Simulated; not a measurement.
Question: Spin polarisation of the 5d1 shell in La2+. Start: [Xe] 5d(up 0.5, down 0.5); electrons of 5d are moved from spin down to spin up, other shells keep equal spins. Calculated with a radial shooting solver on a logarithmic mesh with Libxc functionals: scalar-relativistic Kohn-Sham, LDA (Slater exchange, Perdew-Wang correlation), spin-polarised, spherical densities, finite nucleus; Fermi nuclear charge, rms radius of each element as measured or else 0.836 A^(1/3) + 0.57 fm. Estimate the energy gained and the exchange splitting at a moment of 1 Bohr magnetons.

Answer: At moment 1 the spin-polarisation energy is -0.145 eV and the 5d exchange splitting 0.585 eV, that is 0.585 eV per Bohr magneton; E = -I m^2/4 would give I = 0.581 eV.

Time and hardware: two timed runs behind this took 0.28 s of wall time each, on one thread (processor not recorded).
